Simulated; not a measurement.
Fr47+, configuration [Kr] 4d4. All-electron calculation, scalar-relativistic Kohn-Sham, SCAN, spin-polarised, spherical densities, finite nucleus; open shells are filled with parallel spins first (spin-orbit coupling, left out, can overturn this in heavy ions); meta-GGA in the generalised Kohn-Sham scheme; Fermi nuclear charge, rms radius 5.6951 fm. Program: a radial shooting solver on a logarithmic mesh with Libxc functionals.

Radial electron density D(r) = 4 pi r^2 rho(r):

r (bohr),D(r) (e/bohr),spin D(r)
0.0005785,7.612,-0.0000229
0.0006522,9.059,-0.0000272
0.0007354,10.76,-0.0000323
0.0008291,12.76,-0.0000381
0.0009349,15.09,-0.0000450
0.001054,17.79,-0.0000529
0.001188,20.93,-0.0000620
0.00134,24.54,-0.0000724
0.001499,28.38,-0.0000835
0.00169,33.04,-0.0000967
0.001905,38.30,-0.000112
0.002148,44.17,-0.000128
0.002422,50.66,-0.000146
0.002731,57.74,-0.000165
0.003079,65.36,-0.000185
0.003472,73.41,-0.000204
0.003914,81.73,-0.000222
0.004413,90.11,-0.000236
0.004976,98.27,-0.000240
0.00561,105.9,-0.000224
0.006326,112.6,-0.000171
0.007132,118.0,-0.0000477
0.008042,121.7,0.000209
0.009067,123.6,0.000713
0.01014,123.5,0.00159
0.01143,121.7,0.00332
0.01289,118.5,0.00652
0.01454,114.6,0.0125
0.01639,111.2,0.0228
0.01848,109.5,0.0410
0.02083,110.7,0.0725
0.02349,115.7,0.126
0.02649,124.5,0.213
0.02986,136.3,0.354
0.03367,149.1,0.574
0.03796,160.2,0.904
0.0428,166.7,1.38
0.04826,166.3,2.03
0.05441,159.1,2.86
0.06135,147.1,3.85
0.06862,135.7,4.84
0.07737,128.0,5.80
0.08724,128.3,6.40
0.09836,136.1,6.38
0.1109,146.7,5.54
0.125,152.2,3.89
0.141,145.9,1.86
0.159,126.4,0.262
0.1792,99.41,0.0787
0.2021,74.51,2.03
0.2278,59.44,5.94
0.2569,55.32,10.7
0.2896,56.38,14.6
0.3266,54.76,15.9
0.3682,46.29,14.3
0.4151,32.69,10.6
0.4643,19.72,6.68
0.5236,9.308,3.34
0.5903,3.476,1.33
0.6656,1.006,0.417
0.7504,0.2202,0.0992
0.8461,0.03545,0.0175
0.954,0.004061,0.00219
1.076,0.0003187,0.000189

D(r) has 4 maxima, at r = 0.00959, 0.0453, 0.125, 0.297 bohr, and minima at 0.0188, 0.0818, 0.259 bohr, inside which lie 1.85, 10.90, 29.52 electrons.

Run time: the calculation behind this needed 0.18 s on one thread (processor not recorded).
